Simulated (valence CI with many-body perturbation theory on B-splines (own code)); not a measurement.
Forbidden lines of Md61+

Calculated by valence CI with perturbative core correlation (CI+MBPT): four valence electrons over a frozen Dirac-Fock core [Kr], a basis of 9 s, 9 p, 10 d, 8 f, 5 g, 3 h, 1 i functions for each j, with the one-electron correlation potential Σ1, the two-electron term Σ2, the three-electron term Σ3, Breit, model QED; selected CI, second order for the rest (own B-spline code, finite nucleus).

The last digits are not significant, and no measured levels were compared; by estimate large intervals hold to a few tenths of a per cent, small ones and those within an open d or f shell to about a per cent. The list stops below the first excitations out of the core. Only levels of the ground parity were solved; by the run's estimate the other parity begins above the list, which can be wrong where configurations are misplaced.

Lines 1 to 35 of 35 in falling wavelength, among levels below 1724700 cm⁻¹, chosen from the decays that carry over 1 % of a level's rate. Wavelengths and rates use the calculated energies. Electric multipoles are in the length gauge, E1 and E2 with the static RPA response of the core. S is in atomic units (e²a₀⁴ for E2 and M2, e²a₀⁶ for E3), for M1 in squared Bohr magnetons. Weak lines are less certain than strong ones. Lines between different terms over intervals too small for the method are left out, as are lines whose strength nearly cancels. The highest levels of a list are the least certain.

Levels are named by their leading jj configuration (3d3/2^4 stands for four electrons in 3d with j = 3/2), which in mixed levels can hold well under half, so a name can repeat and another be missing. Letters in brackets count levels of one name in rising energy.

| λ vac (nm) | Upper | Lower | Type | A (s⁻¹) | S (a.u.) |
| --- | --- | --- | --- | --- | --- |
| 726.8 | (4d3/2^3 4d5/2) J=3 | (4d3/2^3 4d5/2) J=2 | M1 | 2.23e+01 | 2.22e+00 |
| 311.4 | (4d3/2^3 4d5/2) J=3 | (4d3/2^3 4d5/2) J=4 | M1 | 2.15e+02 | 1.68e+00 |
| 125.0 | (4d3/2^3 4d5/2) J=2 | (4d3/2^3 4d5/2) J=1 | M1 | 4.98e+03 | 1.80e+00 |
| 111.0 | (4d3/2^2 4d5/2^2) J=2 [d] | (4d3/2^2 4d5/2^2) J=2 [c] | M1 | 5.22e+03 | 1.32e+00 |
| 44.95 | (4d3/2^2 4d5/2^2) J=2 [d] | (4d3/2^2 4d5/2^2) J=3 [a] | M1 | 6.18e+03 | 1.04e-01 |
| 15.17 | (4d3/2^2 4d5/2^2) J=2 [a] | (4d3/2^3 4d5/2) J=3 | M1 | 2.72e+05 | 1.76e-01 |
| 14.86 | (4d3/2^2 4d5/2^2) J=2 [a] | (4d3/2^3 4d5/2) J=2 | M1 | 2.14e+06 | 1.30e+00 |
| 14.70 | (4d3/2^2 4d5/2^2) J=4 [a] | (4d3/2^3 4d5/2) J=3 | M1 | 8.55e+05 | 9.07e-01 |
| 14.54 | (4d3/2^2 4d5/2^2) J=3 [a] | (4d3/2^3 4d5/2) J=3 | M1 | 4.81e+06 | 3.84e+00 |
| 14.26 | (4d3/2^2 4d5/2^2) J=3 [a] | (4d3/2^3 4d5/2) J=2 | M1 | 3.37e+06 | 2.54e+00 |
| 14.04 | (4d3/2^2 4d5/2^2) J=4 [a] | (4d3/2^3 4d5/2) J=4 | M1 | 7.44e+06 | 6.87e+00 |
| 14.02 | (4d3/2^3 4d5/2) J=1 | (4d3/2^4) J=0 | M1 | 8.27e+06 | 2.54e+00 |
| 13.53 | (4d3/2^2 4d5/2^2) J=5 | (4d3/2^3 4d5/2) J=4 | M1 | 3.92e+06 | 3.96e+00 |
| 13.46 | (4d3/2^2 4d5/2^2) J=3 [b] | (4d3/2^3 4d5/2) J=3 | M1 | 1.19e+06 | 7.56e-01 |
| 13.39 | (4d3/2^2 4d5/2^2) J=1 | (4d3/2^3 4d5/2) J=2 | M1 | 7.17e+06 | 1.92e+00 |
| 13.30 | (4d3/2^2 4d5/2^2) J=4 [b] | (4d3/2^3 4d5/2) J=3 | M1 | 1.52e+06 | 1.19e+00 |
| 13.28 | (4d3/2^2 4d5/2^2) J=2 [a] | (4d3/2^3 4d5/2) J=1 | M1 | 1.10e+07 | 4.78e+00 |
| 13.22 | (4d3/2^2 4d5/2^2) J=6 | (4d3/2^3 4d5/2) J=4 | E2 | 3.49e+03 | 1.64e-03 |
| 13.22 | (4d3/2^2 4d5/2^2) J=0 | (4d3/2^3 4d5/2) J=1 | M1 | 1.73e+07 | 1.48e+00 |
| 13.21 | (4d3/2^2 4d5/2^2) J=3 [b] | (4d3/2^3 4d5/2) J=2 | M1 | 1.21e+05 | 7.26e-02 |
| 13.18 | (4d3/2^2 4d5/2^2) J=2 [b] | (4d3/2^3 4d5/2) J=3 | M1 | 5.48e+04 | 2.32e-02 |
| 12.94 | (4d3/2^2 4d5/2^2) J=2 [b] | (4d3/2^3 4d5/2) J=2 | M1 | 2.13e+06 | 8.57e-01 |
| 12.90 | (4d3/2^2 4d5/2^2) J=3 [b] | (4d3/2^3 4d5/2) J=4 | M1 | 3.67e+06 | 2.04e+00 |
| 12.76 | (4d3/2^2 4d5/2^2) J=4 [b] | (4d3/2^3 4d5/2) J=4 | M1 | 2.06e+04 | 1.43e-02 |
| 12.61 | (4d3/2^3 4d5/2) J=2 | (4d3/2^4) J=0 | E2 | 1.43e+04 | 2.03e-03 |
| 12.20 | (4d3/2^2 4d5/2^2) J=2 [c] | (4d3/2^3 4d5/2) J=3 | M1 | 5.78e+06 | 1.94e+00 |
| 12.00 | (4d3/2^2 4d5/2^2) J=2 [c] | (4d3/2^3 4d5/2) J=2 | M1 | 1.93e+06 | 6.18e-01 |
| 11.85 | (4d3/2^2 4d5/2^2) J=4 [c] | (4d3/2^3 4d5/2) J=3 | M1 | 2.09e+06 | 1.16e+00 |
| 11.73 | (4d3/2^2 4d5/2^2) J=2 [b] | (4d3/2^3 4d5/2) J=1 | M1 | 2.19e+05 | 6.56e-02 |
| 10.99 | (4d3/2^2 4d5/2^2) J=2 [d] | (4d3/2^3 4d5/2) J=3 | M1 | 9.48e+04 | 2.33e-02 |
| 10.99 | (4d3/2^2 4d5/2^2) J=2 [d] | (4d3/2^3 4d5/2) J=3 | E2 | 1.99e+04 | 1.42e-03 |
| 10.83 | (4d3/2^2 4d5/2^2) J=2 [d] | (4d3/2^3 4d5/2) J=2 | M1 | 2.11e+05 | 4.97e-02 |
| 10.83 | (4d3/2^2 4d5/2^2) J=2 [d] | (4d3/2^3 4d5/2) J=2 | E2 | 7.10e+03 | 4.71e-04 |
| 9.963 | (4d3/2^2 4d5/2^2) J=2 [d] | (4d3/2^3 4d5/2) J=1 | M1 | 1.14e+04 | 2.10e-03 |
| 5.824 | (4d3/2^2 4d5/2^2) J=2 [d] | (4d3/2^4) J=0 | E2 | 5.40e+03 | 1.62e-05 |

Timing: the calculation behind this took 1.9 min (wall time) on one thread of Intel Xeon Platinum 8488C (Sapphire Rapids). The host was shared, so the time is rough.
